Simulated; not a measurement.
The gradient vanishes at this geometry of SiH5.

```xyz
6

Si     0.0000     0.0000     0.0000
H      1.5975     0.0000     0.0000
H      0.4937     1.5192     0.0000
H     -1.2924     0.9389     0.0000
H     -1.2924    -0.9389     0.0000
H      0.4937    -1.5192     0.0000
```
Charge 0, spin multiplicity 2.

Minimum or saddle, according to PBE0-D3(BJ)/def2-TZVP, unrestricted as run?

Saddle of order 5, 1732i, 1732i, 516i, 516i cm⁻¹. Harmonic wavenumbers (cm⁻¹): 1732i, 1732i, 516i, 516i, 402i, 675 (the lowest ones). The lowest imaginary mode moves mainly H4, H5, H6, H3. Stepping along it and relaxing lowers the energy by 111.1 kcal/mol: the bonds are kept, in a shape that is trigonal bipyramidal (that point against this one: H–Si 1.50/1.59 against 1.60 Å; sorted bond angles differing by up to 54°, perhaps another electronic state), and the point group is then D3h (first-order saddle, 423i cm⁻¹). Further pushes lead 5.89 kcal/mol lower still, to a minimum of the loosely bound pieces (complex of H4Si + H (closest contact H···H 3.2 Å), [H].[SiH4]; C3v). The finite-difference Hessian keeps the D3 coordination weights fixed. At the final point <S²> = 0.75. At the first point: <S²> is 1.79 against 0.75 for a pure state, so the energy is that of a mixture of spin states. At the end point: Which piece holds the spin is not read from the run. At the end point: Distances between the pieces and their soft modes are only loosely converged.
